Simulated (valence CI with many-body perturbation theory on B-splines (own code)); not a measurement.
# Hs XLIV: one-electron terms

Computed by configuration interaction combined with many-body perturbation theory (CI+MBPT): five valence electrons over a frozen Dirac-Fock core [Kr] 4d10 4f14, a basis of 9 s, 9 p, 8 d, 6 f, 3 g, 1 h functions for each j, with the one-electron correlation potential Σ1, the two-electron term Σ2, the three-electron term Σ3, Breit, model QED; selected CI, second order for the rest (own B-spline code, finite nucleus).

The last digits are not significant, and no measured levels were compared; by estimate large intervals hold to a few tenths of a per cent, small ones and those within an open d or f shell to about a per cent. The list stops below the first excitations out of the core. The start configuration was taken from a lighter ion of the sequence.

These are the spectroscopic orbitals of the CI (the correlating ones are not listed), shaped by the core and the other valence electrons. h is the expectation value of the core's Dirac-Fock operator, without the valence repulsion; Σ1 is computed up to l = 3 at one energy for each symmetry, that of its lowest orbital but kept below the first core excitation, so for empty shells it is not the orbital's own correlation shift; Breit and QED include the response of the core.

```tsv
Orbital	h (hartree)	Σ1 (cm⁻¹)	Breit (cm⁻¹)	QED (cm⁻¹)	⟨r⟩ (bohr)
5s1/2	-81.449	-27838	20890	15393	0.4572
6s1/2	-50.342	-9724	9600	7192	0.7429
7s1/2	-34.304	-4712	5118	3923	1.098
8s1/2	-24.898	-2707	3108	2394	1.519
5p1/2	-77.599	-28510	31639	3077	0.4615
6p1/2	-48.359	-9988	14615	1438	0.7566
7p1/2	-33.159	-4929	7825	800	1.118
8p1/2	-24.178	-2858	4803	493	1.547
5p3/2	-69.507	-20065	13295	3177	0.5189
6p3/2	-44.38	-7824	6456	1559	0.8277
7p3/2	-30.888	-4052	4316	890	1.203
8p3/2	-22.756	-2414	2699	558	1.646
5d3/2	-63.662	-18511	11166	-473	0.5290
6d3/2	-41.302	-7627	5569	-226	0.8534
7d3/2	-29.074	-4098	3248	-128	1.242
5d5/2	-62.235	-16848	7411	102	0.5432
6d5/2	-40.569	-7073	3692	60.0	0.8702
7d5/2	-28.644	-3823	2211	37.9	1.262
5f5/2	-55.143	-15325	4014	-587	0.5529
6f5/2	-36.903	-6721	2166	-308	0.8983
5f7/2	-54.741	-14581	2104	-326	0.5583
6f7/2	-36.688	-6379	1079	-170	0.9046
5g7/2	-48.082		1103	-159	0.5500
5g9/2	-48.013		133	-83.0	0.5518
```

Among the shells of the start configuration 5s2 5p3, Σ1 is largest in size for 5p1/2, where it is 0.17 % of h.

Lowest root of each symmetry, sizes in configuration state functions:

| J | Parity | Roots | Reference | Variational | Second order | Change by selected CI (cm⁻¹) | Change by second order (cm⁻¹) |
| --- | --- | --- | --- | --- | --- | --- | --- |
| 1/2 | even | 2 | 62 | 21213 | 251652 | -12284 | -25 |
| 3/2 | even | 3 | 104 | 32654 | 546164 | -13740 | -13 |
| 5/2 | even | 3 | 118 | 39440 | 737044 | -14329 | -19 |
| 7/2 | even | 1 | 101 | 25246 | 682821 | -11811 | -46 |
| 1/2 | odd | 2 | 30 | 20907 | 287216 | -12568 | -16 |
| 3/2 | odd | 3 | 47 | 19716 | 482393 | -11596 | -13 |
| 5/2 | odd | 2 | 44 | 24670 | 797733 | -11172 | -27 |

Run time: the calculation behind this took 2.3 min on one thread of Arm Neoverse V1. The host was shared with other jobs, which can slow a run.
